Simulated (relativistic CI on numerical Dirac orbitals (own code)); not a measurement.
## Th82+: sensitivity of the levels to the model

Base calculation: Dirac-Coulomb-Breit CI, KLI orbitals optimised for each configuration, QED by a radiative potential, unscaled Slater integrals.

Configurations in the expansion (outside the closed core 1s2): 2s2 2p4, 2s 2p5, 2p6, 2s2 2p3 3s, 2s2 2p3 3p, 2p5 3s, 2s2 2p3 3d, 2p5 3p, 2p5 3d, 2s 2p4 3s, 2s 2p4 3p, 2s 2p4 3d, 2s2 2p3 4s, 2s2 2p3 4p, 2s2 2p3 4d, 2s2 2p3 4f, 2s2 2p2 3s2, 2s2 2p2 3s 3p, 2s2 2p3 5s, 2s2 2p2 3s 3d, 2s2 2p3 5p, 2s2 2p2 3p2, 2s2 2p3 5d, 2s2 2p3 5f, 2s2 2p3 5g, 2s 2p4 4s, 2s2 2p2 3p 3d, 2s 2p4 4p, 2s 2p4 4d, 2s 2p3 3s2, 2s 2p4 4f, 2s2 2p2 3d2, 2s 2p3 3s 3p, 2s 2p3 3s 3d, 2s 2p3 3p2, 2s 2p3 3p 3d. Levels of other configurations are missing.

Variants: (1) Breit term removed; (2) non-relativistic limit. Shifts of the energy above 2s2 2p4 3P_2, in eV, for the lowest level and the first level of each name with at least 55 % of one term (blank where a level changes its place among those of its configuration and J or its character, or is not in the variant):

| Level | Base | Δ(1) | Δ(2) |
| --- | --- | --- | --- |
| 2s2 2p4 3P_2 | 0.0 | 0.0 | 0.0 |
| 2s2 2p4 1S_0 | 82.7 | -16.5 |  |
| 2s2 2p4 3P_1 | 3543.4 | +30.8 | -3543.4 |
| 2s2 2p4 1D_2 | 3560.9 | +45.6 | -3511.4 |
| 2s 2p5 3P°_2 | 4106.5 | +4.8 | -3705.7 |
| 2s 2p5 1P°_1 | 4220.2 | -1.7 |  |
| 2s2 2p4 3P_0 | 7151.2 | +63.9 |  |
| 2s 2p5 3P°_0 | 7669.8 | +33.2 | -7269.0 |
| 2s 2p5 3P°_1 | 7712.8 | +43.4 |  |
| 2p6 1S_0 | 8375.6 | -1.2 | -7440.8 |
| 2s2 2p3 3p 3P_0 | 14006.0 | +15.9 | -241.6 |
| 2s2 2p3 3d 3P°_0 | 14106.5 | +15.3 |  |
| 2s2 2p3 3s 3S°_1 | 16286.0 | +61.8 |  |
| 2s2 2p3 3s 3D°_3 | 16293.0 | +81.7 | -2593.0 |
| 2s2 2p3 3s 1D°_2 | 16305.7 | +78.8 | -2591.1 |
| 2s2 2p3 3s 3P°_0 | 16370.5 | +54.0 | -2633.2 |
| 2s2 2p3 3s 3P°_1 | 16373.9 | +56.9 | -2636.6 |
| 2s2 2p3 3p 3D_1 | 16530.5 | +48.5 | -2719.7 |
| 2s 2p4 3s 5P_3 | 16756.8 | +38.7 | -2796.2 |
| 2s 2p4 3s 3P_2 | 16798.7 | +35.8 |  |
| 2s 2p4 3s 3S_1 | 16904.9 | +17.9 |  |
| 2s 2p4 3s 1S_0 | 16957.4 | +14.6 |  |

At this charge energies of transitions that change n are usually good to better than 1 %, and those within a shell (Δn = 0) to a few per cent.

Ionisation energy from the two ground configurations alone: base 24931.1 eV; Breit term removed 24964.4 eV. The NIST ASD value (theoretical) is 24940 eV.

LS names give the leading component of a level, which can be under half, so a name can repeat, a term be missing and a line seem to break the LS rules.

Time and hardware: 3 timed runs behind this took 1.1 to 4.5 s of wall time each, on one thread (processor not recorded).
